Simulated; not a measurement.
Results of a calculation; reference values are marked as such.
Species: No. Configuration: [Rn] 5f14 7s2 (the NIST ground configuration).

Code: a radial shooting solver on a logarithmic mesh with Libxc functionals. Model: non-relativistic Kohn-Sham, exchange-only LDA, spin-polarised, spherical densities, point nucleus; relativity is left out, which matters for an element this heavy.

Energy parts (hartree):
total: -32772.2698
kinetic: 32772.2698
electron-nucleus: -77830.2368
Hartree: 12780.0651
exchange: -494.3680

Orbitals (lengths in bohr, moments of r in powers of bohr; <r^-3> diverges for s and p1/2):
[
 {"orbital": "1s", "occ.": "2", "eigenvalue (hartree)": "-4571.207", "<r^-3>": "-"},
 {"orbital": "2s", "occ.": "2", "eigenvalue (hartree)": "-809.2642", "<r^-3>": "-"},
 {"orbital": "2p", "occ.": "6", "eigenvalue (hartree)": "-785.8889", "<r^-3>": "38830"},
 {"orbital": "3s", "occ.": "2", "eigenvalue (hartree)": "-210.5019", "<r^-3>": "-"},
 {"orbital": "3p", "occ.": "6", "eigenvalue (hartree)": "-198.7573", "<r^-3>": "8988"},
 {"orbital": "3d", "occ.": "10", "eigenvalue (hartree)": "-176.7380", "<r^-3>": "1655"},
 {"orbital": "4s", "occ.": "2", "eigenvalue (hartree)": "-55.56175", "<r^-3>": "-"},
 {"orbital": "4p", "occ.": "6", "eigenvalue (hartree)": "-49.93449", "<r^-3>": "2440"},
 {"orbital": "4d", "occ.": "10", "eigenvalue (hartree)": "-39.36553", "<r^-3>": "418.9"},
 {"orbital": "4f", "occ.": "14", "eigenvalue (hartree)": "-24.54507", "<r^-3>": "114.2"},
 {"orbital": "5s", "occ.": "2", "eigenvalue (hartree)": "-11.94078", "<r^-3>": "-"},
 {"orbital": "5p", "occ.": "6", "eigenvalue (hartree)": "-9.61710", "<r^-3>": "635.3"},
 {"orbital": "5d", "occ.": "10", "eigenvalue (hartree)": "-5.46991", "<r^-3>": "93.29"},
 {"orbital": "5f", "occ.": "14", "eigenvalue (hartree)": "-0.53132", "<r^-3>": "14.69"},
 {"orbital": "6s", "occ.": "2", "eigenvalue (hartree)": "-1.44498", "<r^-3>": "-"},
 {"orbital": "6p", "occ.": "6", "eigenvalue (hartree)": "-0.82720", "<r^-3>": "84.22"},
 {"orbital": "7s", "occ.": "2", "eigenvalue (hartree)": "-0.09989", "<r^-3>": "-"}
]

The highest occupied level is 7s at -2.718 eV. The density falls to 0.001 e/bohr^3 at r = 5.37 bohr. The electron density at the nucleus is 7.677e+05 e/bohr^3. Summed over all electrons, <r^2> = 103.3 bohr^2, which gives a Langevin (diamagnetic) susceptibility term of -81.8 x 10^-6 cm^3/mol.

Timing: the run behind this took 0.85 s of wall time on one thread (processor not recorded).
